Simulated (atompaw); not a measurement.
## How hard is this helium PAW (atompaw) potential?

```
Element                 : He (Z = 2)
Generator               : atompaw 4.2.0.5
Type                    : PAW
Functional              : PBE
Relativity              : non-relativistic
Frozen core             : none
Valence charge          : 2
Reference configuration : 1s1.75 (charge +0.25)
Partial waves           : 1s (bound): rc 0.75 bohr; 1s channel at 0.15 Ry: rc 0.75 bohr
Local potential         : vpsmatchnc scheme with l = 1 at 0 Ry, radius 0.50 bohr
Core correction         : none
Augmentation charge     : besselshape compensation charge, radius 0.75 bohr; PAW radius 0.75 bohr; waves and projectors: custom polynom vanderbiltortho
```

The pseudo-atom Hamiltonian at the reference potential is diagonalised in spherical Bessel functions j_l(qr) that vanish at 20 bohr, with q² up to the cutoff. All-electron valence levels (Ry): 1s -1.5461.

Task: How do the lowest levels (Ry) of each channel move with the cutoff, and are there ghosts?

Result:

| cutoff (Ry) | s #1 | s #2 | p #1 | d #1 | d #2 | f #1 | Σ f·Δε (mRy) |
| --- | --- | --- | --- | --- | --- | --- | --- |
| 8 | -1.0279 | -0.0438 | -0.0123 | 0.0400 | 0.1487 | 0.0834 | 906.8 |
| 12 | -1.1871 | -0.0493 | -0.0124 | 0.0400 | 0.1487 | 0.0834 | 628.2 |
| 18 | -1.3366 | -0.0544 | -0.0125 | 0.0400 | 0.1487 | 0.0834 | 366.7 |
| 21 | -1.3817 | -0.0559 | -0.0125 | 0.0400 | 0.1487 | 0.0834 | 287.7 |
| 30 | -1.4631 | -0.0586 | -0.0125 | 0.0400 | 0.1487 | 0.0834 | 145.2 |
| 40 | -1.5151 | -0.0603 | -0.0126 | 0.0400 | 0.1487 | 0.0834 | 54.2 |
| 50 | -1.5345 | -0.0609 | -0.0126 | 0.0400 | 0.1487 | 0.0834 | 20.3 |
| 60 | -1.5414 | -0.0611 | -0.0126 | 0.0400 | 0.1487 | 0.0834 | 8.1 |
| 70 | -1.5445 | -0.0612 | -0.0126 | 0.0400 | 0.1487 | 0.0834 | 2.8 |
| 90 | -1.5459 | -0.0613 | -0.0126 | 0.0400 | 0.1487 | 0.0834 | 0.3 |
| 110 | -1.5460 | -0.0613 | -0.0126 | 0.0400 | 0.1487 | 0.0834 | 0.1 |
| 400 | -1.5461 | -0.0613 | -0.0126 | 0.0400 | 0.1487 | 0.0834 | 0.0 |

Result: no extra level below or beside the all-electron valence levels (s, p, d, f tested); 10 mRy is reached at 60 Ry and 1 mRy at 90 Ry.

Run time: the atompaw run behind this took 0.48 s (wall time) on one thread (processor not recorded).
